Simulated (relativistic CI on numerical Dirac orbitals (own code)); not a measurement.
**What each ingredient does to the levels of Rg¹⁰²⁺**

Base calculation: Dirac-Coulomb-Breit CI, separate exchange-only KLI orbitals for each configuration, model QED, unscaled Slater integrals.

CI space (outside the closed core 1s2): 2s2 2p5, 2s 2p6, 2s2 2p4 3s, 2s2 2p4 3p, 2s2 2p4 3d, 2p6 3s, 2s 2p5 3s, 2p6 3p, 2p6 3d, 2s2 2p4 4s, 2s 2p5 3p, 2s2 2p4 4p, 2s2 2p3 3s2, 2s2 2p4 4d, 2s2 2p4 4f, 2s 2p5 3d, 2s2 2p3 3s 3p, 2s2 2p4 5s, 2s2 2p3 3s 3d, 2s2 2p4 5p, 2s2 2p3 3p2, 2s2 2p4 5d, 2s2 2p4 5f, 2s2 2p4 5g, 2s2 2p3 3p 3d, 2s2 2p3 3d2, 2s 2p4 3s2, 2s 2p5 4s, 2s 2p5 4p, 2s 2p4 3s 3p, 2s 2p5 4d, 2s 2p5 4f, 2s 2p4 3s 3d, 2s 2p4 3p2, 2s 2p4 3p 3d, 2s 2p5 5s. Levels of other configurations are missing.

Variants: (1) P86 correlation estimate; (2) QED terms removed. Shifts of the energy above 2s2 2p5 2P°_3/2, in eV, for the lowest level and the first level of each name with at least 55 % of one term (blank where a level changes its place among those of its configuration and J or its character, or is not in the variant):

| Level | Base | Δ(1) | Δ(2) |
| --- | --- | --- | --- |
| 2s2 2p5 2P°_3/2 | 0.0 | 0.0 | 0.0 |
| 2s2 2p5 2P°_1/2 | 10485.4 | 0.0 | +9.8 |
| 2s 2p6 2S_1/2 | 11376.7 | -0.1 | +76.2 |
| 2s2 2p4 3s 4P_5/2 | 18196.6 | +1.1 | -5.3 |
| 2s2 2p4 3s 2P_3/2 | 18218.0 | +1.1 | -5.4 |
| 2s2 2p4 3s 2S_1/2 | 18322.2 | +1.1 | -5.3 |
| 2s2 2p4 3p 2P°_1/2 | 18570.2 | +1.1 | +14.3 |
| 2s2 2p4 3p 4D°_7/2 | 21461.8 | +1.1 | +15.3 |
| 2s2 2p4 3d 2D_3/2 | 21825.7 | +1.1 | +21.9 |
| 2s2 2p4 3d 4F_9/2 | 22268.5 | +1.1 | +20.7 |
| 2s2 2p4 3d 2P_1/2 | 22295.6 | +1.1 | +20.7 |
| 2s2 2p4 4s 4P_5/2 | 27752.3 | +1.5 | +9.9 |
| 2s2 2p4 4s 2P_3/2 | 27759.2 | +1.5 | +9.9 |
| 2s2 2p4 4s 2S_1/2 | 27873.6 | +1.5 | +9.9 |
| 2s2 2p4 4p 2P°_1/2 | 27972.7 | +1.5 | +17.7 |
| 2s2 2p4 3s 4P_3/2 | 28736.7 | +1.1 | +4.9 |
| 2s2 2p4 3s 2D_5/2 | 28746.6 | +1.1 | +4.8 |
| 2s2 2p4 3s 2P_1/2 | 28753.8 | +1.1 | +4.7 |
| 2s2 2p4 3s 2D_3/2 | 28762.7 | +1.1 | +4.8 |
| 2s2 2p4 4p 4D°_7/2 | 29084.2 | +1.5 | +18.0 |
| 2s2 2p4 4d 2D_3/2 | 29295.0 | +1.6 | +20.5 |
| 2s2 2p4 4d 4F_9/2 | 29419.5 | +1.6 | +20.1 |

At this charge energies of transitions that change n are usually good to better than 1 %, and those within a shell (Δn = 0) to a few per cent.

Ionisation energy from the two ground configurations alone: base 38677.1 eV; QED terms removed 38699.3 eV.

LS names give the leading component of a level, which can be under half, so a name can repeat, a term be missing and a line seem to break the LS rules.

Cost: 3 timed runs behind this took 1.9 to 5 s of wall time each, on one thread (processor not recorded).
